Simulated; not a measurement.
Frontier orbitals of C2H4O2Si (`O=C1OC1[SiH3]`).

```xyz
9

O     1.0432    1.9836   -1.5035
C     0.8442    0.8812   -1.1298
O     1.5268   -0.2159   -0.8585
C     0.0012   -0.2068   -0.6854
Si   -0.6116   -0.3810    1.0860
H    -0.4851   -0.7867   -1.4686
H    -0.4020   -1.7792    1.5350
H     0.1436    0.5640    1.9403
H    -2.0603   -0.0592    1.0847
```

The species carries charge 0 and has multiplicity 1. The structure was optimised at the PBE0-D4/def2-TZVP level. Basis def2-TZVPP.

Orbital energies of one run (eV). Highest occupied ones, from the top: -6.58, -7.64, -8.82, -8.93, -9.10, -9.81, -11.10, -11.51, -12.50, -13.65, -14.53, -17.63, -26.42, -28.57. Empty: -1.33, -1.11, -0.59, 0.10, 0.74, 0.79.

Problem. Which functional gave them?
A. ωB97X-V
B. r2SCAN
C. CAM-B3LYP
D. BLYP

Solution. D. HOMO energies: BLYP -6.58, r2SCAN -6.98, ωB97X-V -10.61, CAM-B3LYP -9.65 eV.

Wall-clock times of runs on this molecule (9 atoms): PBE0-D4/def2-TZVPP single point, 4.1 s; PBE0-D4/def2-TZVP vibrational analysis, 3 min. They ran on 2 threads of Arm Neoverse V1. The hosts were shared, so the times are rough. The program was a development build.
